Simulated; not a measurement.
Two members of one family (Series Cp*HfX3), computed with an electronic-structure code in the gas phase; def2 core potentials for Hf, no spin–orbit coupling. The two geometries come from different levels. A negative affinity means that the extra electron isn't bound at that geometry and level; within about 0.2 eV of zero the sign isn't settled. Binding counts from free atoms in the multiplicity of their measured ground term, without zero-point energy. Sets without diffuse functions give affinities that are too small. A dash marks a value that wasn't run or was left out as unsound. The structures are stationary points that may keep the symmetry of their start. Remarks come from the PBE and PBE0 runs and from stability tests at other levels; not every state was tested. A HOMO above zero means that the electron is unbound at that level and held by the basis, or that self-interaction error raises the level; the energy of removing that electron tells which. HOMO above LUMO (over both spins in singlets and doublets, within one spin in higher multiplets; at PBE or PBE0), or a gap under 0.15 eV within one spin, warns that the state may not be the lowest or that an electron is smeared out.

First: HfCp*F3 (singlet, charge 0, r2SCAN-D4/def2-SVP geometry).

```xyz
29

Hf   -0.207   -1.764    0.374
C     2.717    0.160    0.351
C     1.240    0.263    0.129
C     0.579    0.060   -1.127
C     1.254   -0.291   -2.418
C    -0.825    0.273   -0.934
C    -1.875    0.191   -1.998
C    -1.033    0.586    0.448
C    -2.340    0.880    1.119
C     0.243    0.584    1.103
C     0.456    0.878    2.557
H     3.235    1.058   -0.033
H     3.144   -0.716   -0.160
H     2.963    0.069    1.419
H     0.577   -0.820   -3.104
H     2.136   -0.933   -2.256
H     1.605    0.616   -2.942
H    -2.864   -0.038   -1.577
H    -1.958    1.149   -2.541
H    -1.647   -0.592   -2.736
H    -3.196    0.533    0.521
H    -2.468    1.965    1.276
H    -2.405    0.397    2.107
H    -0.297    0.375    3.183
H     0.383    1.962    2.755
H     1.448    0.547    2.899
F    -1.404   -2.646   -0.862
F    -0.935   -2.027    2.148
F     1.475   -2.719    0.300
```

```json
{"level": "PBE-D4/def2-SVP", "HOMO (eV)": "-5.76", "LUMO (eV)": "-1.13", "gap (eV)": "4.62", "vertical IE (eV)": "8.23", "vertical EA (eV)": "-1.13", "vertical triplet (eV)": "4.46", "binding per atom (eV)": "4.90"}
{"level": "PBE0-D4/def2-SVP", "HOMO (eV)": "-6.87", "LUMO (eV)": "-0.30", "gap (eV)": "6.57", "vertical IE (eV)": "8.49", "vertical EA (eV)": "-1.22", "vertical triplet (eV)": "4.65", "binding per atom (eV)": "4.81"}
```

Metal–donor distances: 5 × C 2.49 to 2.50 Å, 3 × F 1.93 to 1.94 Å. Remarks: gap within one spin near zero at PBE or PBE0 (+1 doublet), HOMO above zero (-1 doublet), gap within one spin near zero at PBE or PBE0 (-1 doublet), gap within one spin near zero at PBE or PBE0 (triplet).

Second: HfCp*Cl3 (singlet, charge 0, PBE-D4/def2-SVP geometry).

```xyz
29

Hf   -0.5708   -1.4119   -1.0713
C    -0.8830   -0.8971    2.4509
C    -0.3622   -0.3143    1.1707
C     0.9690   -0.4746    0.6518
C     2.0465   -1.3366    1.2442
C     1.1021    0.3688   -0.5056
C     2.3632    0.6082   -1.2813
C    -0.1543    1.0353   -0.7133
C    -0.4400    2.0689   -1.7636
C    -1.0601    0.6101    0.3202
C    -2.4632    1.1027    0.5190
H    -0.6608   -0.2140    3.2987
H    -0.4208   -1.8764    2.6785
H    -1.9792   -1.0503    2.4223
H     2.7641   -1.6810    0.4742
H     1.6274   -2.2348    1.7398
H     2.6238   -0.7774    2.0121
H     2.1570    0.8908   -2.3318
H     2.9437    1.4370   -0.8213
H     3.0119   -0.2882   -1.3026
H     0.1713    1.9130   -2.6741
H    -0.2051    3.0859   -1.3799
H    -1.5028    2.0614   -2.0707
H    -2.9542    1.3434   -0.4440
H    -2.4709    2.0250    1.1399
H    -3.0926    0.3534    1.0382
Cl    1.1812   -2.3451   -2.3844
Cl   -2.2887   -0.7641   -2.5883
Cl   -1.4525   -3.2382    0.1719
```

What does the change do? Estimate second minus first.


```
           level  Δ HOMO (eV)  Δ LUMO (eV)  Δ gap (eV)  Δ vertical IE (eV)  Δ vertical EA (eV)  Δ vertical triplet (eV)  Δ binding per atom (eV)
 PBE-D4/def2-SVP        -0.25        -1.02       -0.77                   –                1.07                    -0.57                    -0.18
PBE0-D4/def2-SVP        -0.24        -1.09       -0.85                0.12                1.23                    -0.59                    -0.15
```

Metal–donor distances: 5 × C 2.49 to 2.51 Å, 3 × Cl 2.38 Å. Remarks: gap within one spin near zero at PBE or PBE0 (+1 doublet), HOMO above LUMO (+1 doublet), HOMO above zero (-1 doublet), gap within one spin near zero at PBE or PBE0 (triplet).

Cost: 18 timed runs behind this (inputs of 29 atoms) took 10 s to 4.9 min of wall time each (median 85 s), on 4 threads of Arm Neoverse V1. Of these: PBE-D4/def2-SVP single point (7 runs), 10 s to 2.2 min each; PBE0-D4/def2-SVP single point (8 runs), 17 s to 4.2 min each; PBE-D4/def2-SVP relaxation, 2 min; r2SCAN-D4/def2-SVP relaxation, 4.9 min. Launch command: `dft run in.yaml --threads 4 --pin off --events-out ev --progress --plain --max-ram 6963MiB`. The times give a sense of scale, and aren't a controlled comparison. The hosts were shared, and the program was a development build.
